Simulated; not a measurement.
C2H6AlBr (SMILES [CH3][Al]([CH3])[Br]), singlet, at a GFN2-xTB geometry (such geometries of metal compounds can be far from the true shape).

Here is a job for the program.
Input:
```yaml
crystal:
  periodic: [false, false, false]
  atoms:
    - {symbol: Al, position_ang: [0.71090799, 0.64730924, 0.13159308]}
    - {symbol: Br, position_ang: [-0.95722740, -0.87186759, -0.17727443]}
    - {symbol: C, position_ang: [0.47943492, 2.33392309, -0.89023818]}
    - {symbol: H, position_ang: [0.49900707, 2.15945707, -1.97311892]}
    - {symbol: H, position_ang: [1.24992632, 3.07910617, -0.67314139]}
    - {symbol: H, position_ang: [-0.49059244, 2.80221111, -0.68162659]}
    - {symbol: C, position_ang: [2.13943608, 0.05146793, 1.37521215]}
    - {symbol: H, position_ang: [2.97745176, 0.75154463, 1.43619631]}
    - {symbol: H, position_ang: [2.55168371, -0.92152883, 1.07997104]}
    - {symbol: H, position_ang: [1.76045240, -0.08279055, 2.39577098]}
basis:
  gaussian:
    orbitals: def2-SV_P_.json
hamiltonian:
  xc: pbe
```
The basis file holds def2-SV(P) in the JSON format of the Basis Set Exchange.

Problem. Estimate the total energy that PBE/def2-SV(P) returns for this input.

Solution. -2895.3813 Eh

Problem. Estimate the number of basis functions that PBE/def2-SV(P) returns for this input.

Solution. 90
